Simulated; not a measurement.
Values are calculated unless marked as measured or tabulated.
All-electron atom: Fr in [Xe] 4f14 5d10 6s1.75 6p6 7s1.25 (fractional occupations, a model configuration). Level of theory: Dirac Kohn-Sham, BLYP, spin-unpolarised, spherical densities, point nucleus (a radial shooting solver on a logarithmic mesh with Libxc functionals).

Unscreened Slater integrals over Kohn-Sham orbitals (cm^-1). Large and small components are both included. Empty in this configuration: 7p1/2.

integral,value
"F0(7s1/2,7s1/2)",37516
"F0(7s1/2,6p3/2)",46595
"G1(7s1/2,6p3/2)",5280.2
"F0(7s1/2,6p1/2)",47227
"G1(7s1/2,6p1/2)",3095.4
"F0(7s1/2,6s1/2)",47817
"G0(7s1/2,6s1/2)",1653.1
"F0(7s1/2,7p1/2)",30363
"G1(7s1/2,7p1/2)",17556
"F0(6p3/2,6p3/2)",84936
"F2(6p3/2,6p3/2)",45881
"F0(6p3/2,6p1/2)",90241
"G2(6p3/2,6p1/2)",46683
"F0(6p3/2,6s1/2)",95261
"G1(6p3/2,6s1/2)",55530
"F0(6p3/2,7p1/2)",34037
"G2(6p3/2,7p1/2)",1498.3
"F0(6p1/2,6p1/2)",97043
"F0(6p1/2,6s1/2)",103740
"G1(6p1/2,6s1/2)",69935
"F0(6p1/2,7p1/2)",34307
"G0(6p1/2,7p1/2)",960.40
"F0(6s1/2,6s1/2)",112410
"F0(6s1/2,7p1/2)",34572
"G1(6s1/2,7p1/2)",1532.6
"F0(7p1/2,7p1/2)",26405

Time and hardware: the calculation behind this took 0.24 s of wall time on one thread (processor not recorded).
